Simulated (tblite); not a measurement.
A geometry optimisation, step by step.

C₄H₁₃AlN₂.
Numbering: `[CH2:1]=[N:2][AlH2-:3][N+:4]([CH3:5])([CH3:6])[CH3:7]` (hydrogens: H8, H9 on C1; H10, H11 on Al3; H12, H13, H14 on C5; H15, H16, H17 on C6; H18, H19, H20 on C7)
Bond orders are those of one Lewis drawing.

Computed with GFN2-xTB (tblite), gas phase: L-BFGS steps from a force-field or distance-geometry start until the largest atomic force falls under 0.01 eV/Å. 6 of its 86 geometries are shown.

Step 0: E = -601.0848 eV, largest atomic force 2.680 eV/Å
```
atom  x, y, z in Å  |  force x, y, z in eV/Å
C1      2.605    1.112    1.192   -0.233  -1.707  -1.899
N2      2.505    0.252    0.242   -0.922   1.193   1.479
Al3     1.121   -1.049    0.172    2.528  -0.874   0.162
N4     -0.594   -0.181   -0.247   -1.103   0.114   0.253
C5     -0.390    0.879   -1.229   -0.133   0.498  -0.614
C6     -1.173    0.389    0.990    0.016   0.202   0.401
C7     -1.521   -1.196   -0.789   -0.291  -0.246   0.047
H8      3.418    1.835    1.194    0.109   0.064   0.146
H9      1.878    1.141    2.003    0.152   0.341   0.374
H10     1.009   -1.816    1.569   -0.552   0.332  -0.151
H11     1.448   -2.100   -0.984   -0.451   0.413   0.015
H12     0.051    0.470   -2.171   -0.227   0.152   0.789
H13    -1.358    1.371   -1.491    0.477  -0.271   0.123
H14     0.297    1.667   -0.849   -0.346  -0.659  -0.114
H15    -0.505    1.180    1.420   -0.367  -0.734  -0.450
H16    -1.325   -0.393    1.781    0.297   0.488  -0.801
H17    -2.154    0.867    0.791    0.325  -0.216  -0.009
H18    -1.119   -1.654   -1.720   -0.063   0.371   0.679
H19    -2.510   -0.742   -1.020    0.447  -0.168   0.085
H20    -1.689   -2.018   -0.047    0.338   0.708  -0.517
```

Step 17: E = -601.8599 eV, largest atomic force 0.576 eV/Å
```
atom  x, y, z in Å  |  force x, y, z in eV/Å
C1      2.618    1.205    1.281    0.222   0.396   0.314
N2      2.037    0.355    0.592   -0.067  -0.365  -0.139
Al3     1.141   -1.133    0.135    0.106   0.211  -0.069
N4     -0.601   -0.203   -0.252   -0.305   0.150  -0.068
C5     -0.381    0.837   -1.242   -0.038  -0.040   0.036
C6     -1.141    0.368    0.972   -0.052   0.012  -0.044
C7     -1.505   -1.214   -0.772   -0.023   0.031  -0.008
H8      3.504    1.768    0.959    0.042  -0.061  -0.177
H9      2.267    1.501    2.280    0.036   0.001   0.037
H10     0.590   -1.887    1.341   -0.028  -0.451   0.357
H11     1.329   -1.941   -1.185    0.164   0.101  -0.053
H12     0.102    0.393   -2.113   -0.067   0.006  -0.024
H13    -1.327    1.315   -1.532    0.136  -0.001  -0.048
H14     0.303    1.577   -0.828   -0.088   0.009  -0.023
H15    -0.437    1.104    1.361   -0.083  -0.002  -0.081
H16    -1.231   -0.421    1.721   -0.065   0.051  -0.103
H17    -2.119    0.837    0.792    0.140  -0.057   0.098
H18    -1.061   -1.658   -1.664   -0.082   0.063   0.012
H19    -2.490   -0.788   -1.010    0.108  -0.129   0.018
H20    -1.605   -2.006   -0.028   -0.056   0.075  -0.035
```

Step 34: E = -601.9997 eV, largest atomic force 0.120 eV/Å
```
atom  x, y, z in Å  |  force x, y, z in eV/Å
C1      2.688    1.226    1.337    0.008  -0.017   0.001
N2      1.985    0.298    0.899   -0.036  -0.009  -0.012
Al3     1.117   -1.127    0.249    0.055  -0.027  -0.103
N4     -0.642   -0.198   -0.265   -0.067   0.035  -0.012
C5     -0.402    0.822   -1.269    0.010  -0.009   0.018
C6     -1.181    0.378    0.952   -0.014  -0.001   0.003
C7     -1.536   -1.218   -0.784    0.007  -0.011  -0.001
H8      3.482    1.697    0.745    0.032   0.054   0.013
H9      2.554    1.647    2.343    0.048  -0.014   0.003
H10     0.551   -2.158    1.268   -0.020  -0.019   0.068
H11     1.494   -1.663   -1.171    0.016   0.009   0.012
H12     0.093    0.361   -2.122   -0.004  -0.003  -0.025
H13    -1.330    1.305   -1.597    0.018  -0.016   0.016
H14     0.272    1.569   -0.855   -0.001   0.033  -0.001
H15    -0.479    1.120    1.326   -0.040   0.036   0.005
H16    -1.258   -0.413    1.698   -0.044   0.011   0.021
H17    -2.163    0.840    0.795    0.022  -0.027  -0.006
H18    -1.093   -1.651   -1.679   -0.006  -0.012  -0.019
H19    -2.528   -0.818   -1.023    0.044   0.010   0.012
H20    -1.630   -2.007   -0.039   -0.030  -0.023   0.008
```

Step 51: E = -602.0114 eV, largest atomic force 0.080 eV/Å
```
atom  x, y, z in Å  |  force x, y, z in eV/Å
C1      2.743    1.215    1.333   -0.026  -0.002  -0.003
N2      1.993    0.337    0.866    0.012  -0.014   0.017
Al3     1.134   -1.109    0.245   -0.022   0.009   0.015
N4     -0.652   -0.201   -0.252   -0.069   0.040  -0.003
C5     -0.405    0.818   -1.257   -0.013  -0.023   0.018
C6     -1.234    0.384    0.944   -0.015   0.007   0.003
C7     -1.537   -1.225   -0.781    0.014   0.015  -0.002
H8      3.491    1.745    0.728    0.002  -0.008  -0.007
H9      2.696    1.546    2.380    0.012  -0.035  -0.013
H10     0.583   -2.153    1.271    0.003   0.048   0.024
H11     1.531   -1.663   -1.159   -0.001   0.029  -0.026
H12     0.092    0.355   -2.108    0.005   0.015   0.005
H13    -1.334    1.296   -1.589    0.028  -0.009   0.002
H14     0.264    1.571   -0.841   -0.017  -0.018  -0.018
H15    -0.573    1.163    1.319    0.007  -0.013  -0.004
H16    -1.316   -0.388    1.708    0.007  -0.002  -0.009
H17    -2.224    0.811    0.747    0.022  -0.014   0.001
H18    -1.081   -1.664   -1.668    0.005  -0.017   0.016
H19    -2.520   -0.816   -1.043    0.038  -0.018   0.006
H20    -1.657   -2.009   -0.035    0.007   0.011  -0.022
```

Step 68: E = -602.0172 eV, largest atomic force 0.031 eV/Å
```
atom  x, y, z in Å  |  force x, y, z in eV/Å
C1      2.791    1.196    1.336    0.003   0.000   0.001
N2      1.990    0.366    0.870    0.000  -0.002   0.017
Al3     1.118   -1.072    0.254   -0.001   0.007   0.010
N4     -0.672   -0.195   -0.248   -0.017   0.013  -0.011
C5     -0.416    0.817   -1.257   -0.008   0.007   0.004
C6     -1.273    0.387    0.939   -0.003  -0.003  -0.020
C7     -1.528   -1.238   -0.785    0.004  -0.001   0.007
H8      3.487    1.767    0.709    0.014   0.008  -0.007
H9      2.848    1.438    2.406   -0.010  -0.015  -0.005
H10     0.582   -2.105    1.298    0.002   0.003  -0.006
H11     1.512   -1.604   -1.162    0.004  -0.013   0.001
H12     0.100    0.352   -2.096   -0.007   0.001   0.008
H13    -1.341    1.288   -1.609   -0.007  -0.003  -0.004
H14     0.242    1.575   -0.837   -0.006   0.009   0.001
H15    -0.625    1.178    1.316   -0.005  -0.020  -0.015
H16    -1.347   -0.384    1.706   -0.003   0.014  -0.016
H17    -2.268    0.797    0.731    0.013  -0.003   0.015
H18    -1.037   -1.691   -1.647    0.006  -0.004   0.012
H19    -2.508   -0.853   -1.087    0.021   0.020   0.010
H20    -1.661   -2.009   -0.027    0.001  -0.017  -0.002
```

Step 85: E = -602.0183 eV, largest atomic force 0.008 eV/Å
```
atom  x, y, z in Å  |  force x, y, z in eV/Å
C1      2.810    1.185    1.342    0.001   0.002  -0.005
N2      1.992    0.371    0.875   -0.005  -0.003  -0.001
Al3     1.116   -1.063    0.259   -0.001   0.002   0.002
N4     -0.674   -0.188   -0.253   -0.001   0.003   0.002
C5     -0.435    0.825   -1.264    0.000  -0.002   0.001
C6     -1.278    0.390    0.934   -0.001   0.001   0.001
C7     -1.519   -1.243   -0.785    0.002   0.002   0.002
H8      3.499    1.764    0.712    0.008   0.000  -0.001
H9      2.888    1.405    2.415   -0.004  -0.002   0.006
H10     0.576   -2.092    1.305   -0.001  -0.001   0.001
H11     1.516   -1.609   -1.150   -0.001   0.003  -0.001
H12     0.094    0.368   -2.099    0.001  -0.001   0.000
H13    -1.369    1.273   -1.622    0.000  -0.003   0.001
H14     0.203    1.600   -0.843   -0.001   0.000  -0.003
H15    -0.628    1.176    1.315    0.000   0.000  -0.001
H16    -1.357   -0.383    1.698    0.001   0.000   0.000
H17    -2.271    0.804    0.727    0.000  -0.002  -0.002
H18    -1.017   -1.703   -1.636    0.001   0.002  -0.001
H19    -2.497   -0.863   -1.101   -0.001   0.000   0.003
H20    -1.656   -2.007   -0.021    0.002  -0.002  -0.001
```

**Question.** Summarise the path.

**Answer.** The energy falls by 90.07 kJ/mol from step 0 to step 85; nine tenths of that is first reached at step 21. It falls at every step. The largest force goes from 2.680 to 0.008 eV/Å. Among the bonds N2–Al3 changes most, from 1.900 to 1.790 Å; the atoms move by 0.390 Å rms after alignment.

The cost below is that of the whole relaxation. The run took 2.1 s of wall time on one thread, Intel Xeon at 2.50 GHz (x86_64), no GPU, shared host with 64 logical CPUs at a one-minute load of 63.
